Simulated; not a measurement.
A nudged elastic band was laid between two geometries of C3H7BFN (13 atoms, charge 0, multiplicity 1).

Method: RKS PBE0/STO-3G.

| Item | Value |
| --- | --- |
| movable images | 7 |
| climbing image | yes |
| spring | 5.0 eV/Å² |
| optimiser | quadratic models (default) |
| start path | through a guess of the saddle point |
| force threshold | 0.05 eV/Å |
| iteration limit | 60 |
| end points | relaxed |

Initial state:

```xyz
13
Properties=species:S:1:pos:R:3
C -0.692 -2.075 0.369
C -0.892 -0.765 0.182
B 0.214 0.306 -0.064
N 1.555 -0.041 -0.121
C -0.192 1.848 -0.259
F -1.581 2.080 -0.171
H 0.308 -2.524 0.365
H -1.512 -2.782 0.541
H -1.929 -0.403 0.206
H 2.323 0.636 -0.282
H 1.904 -1.010 -0.007
H 0.334 2.477 0.500
H 0.180 2.216 -1.245
```

Final state:

```xyz
13
Properties=species:S:1:pos:R:3
C -0.694 -2.079 0.336
C -0.890 -0.762 0.197
B 0.216 0.309 -0.045
N 1.559 -0.034 -0.072
C -0.194 1.845 -0.277
F -1.569 2.095 -0.090
H 0.302 -2.534 0.290
H -1.515 -2.786 0.501
H -1.925 -0.397 0.253
H 1.908 -1.000 0.062
H 2.328 0.642 -0.229
H 0.396 2.508 0.400
H 0.098 2.155 -1.310
```

Task: What changes between the two ends?

Result: No bond is made or broken. The height of N4 over the plane of its neighbours goes from 0.00 to 0.00 Å.

Task: Give the energies along the band, and the barrier.

Result: The run converged. The highest image is number 4 of 0 to 8, 34.4 kcal/mol above the ends, which have the same energy within 2 meV. A vibrational analysis at the climbing image gives one clearly imaginary mode, 615i cm⁻¹: a first-order saddle point. Limits of this set-up: minimal basis.

```
image  path coordinate (Å)  energy (kcal/mol)  height of N4 over the plane of its neighbours (Å)
    0                 0.00                0.0                                               0.00
    1                 0.54                2.3                                               0.04
    2                 1.08               13.7                                               0.20
    3                 1.62               28.2                                               0.39
    4                 2.16               34.4                                               0.49
    5                 2.71               27.8                                               0.38
    6                 3.27               12.8                                               0.19
    7                 3.82                1.8                                               0.03
    8                 4.37                0.0                                               0.00
```

Task: What is the geometry of the highest image?

Result: 
```xyz
13
Properties=species:S:1:pos:R:3:forces:R:3
C -0.733 -2.096 0.265 0.00 0.01 0.01
C -0.990 -0.781 0.156 0.00 0.00 0.00
B 0.174 0.214 -0.030 -0.01 0.00 0.00
N 1.577 -0.324 -0.078 0.00 -0.02 0.00
C -0.135 1.784 -0.171 0.00 -0.01 0.00
F -1.496 2.134 -0.071 0.00 0.00 0.00
H 0.308 -2.446 0.223 0.00 0.00 0.00
H -1.510 -2.861 0.398 0.00 0.00 0.00
H -2.028 -0.428 0.199 0.00 0.00 0.00
H 2.005 0.058 -0.965 0.00 0.01 -0.01
H 2.122 0.223 0.643 0.00 0.01 0.00
H 0.453 2.345 0.596 0.00 0.00 0.00
H 0.272 2.142 -1.150 0.00 0.00 0.00
```

Task: What are the harmonic wavenumbers there?

Result: 615i, 71, 124, 142, 242, 387, 415, 556, 586, 749, 850, 870, 1074, 1082, 1145, 1164, 1182, 1237, 1339, 1342, 1415, 1503, 1548, 1644, 1789, 1836, 3219, 3304, 3412, 3483, 3541, 3573, 3693 cm⁻¹.

The run took 5.2 min on 1 thread of Arm Neoverse V2, with other jobs on the host, peak memory 0.1 GiB.
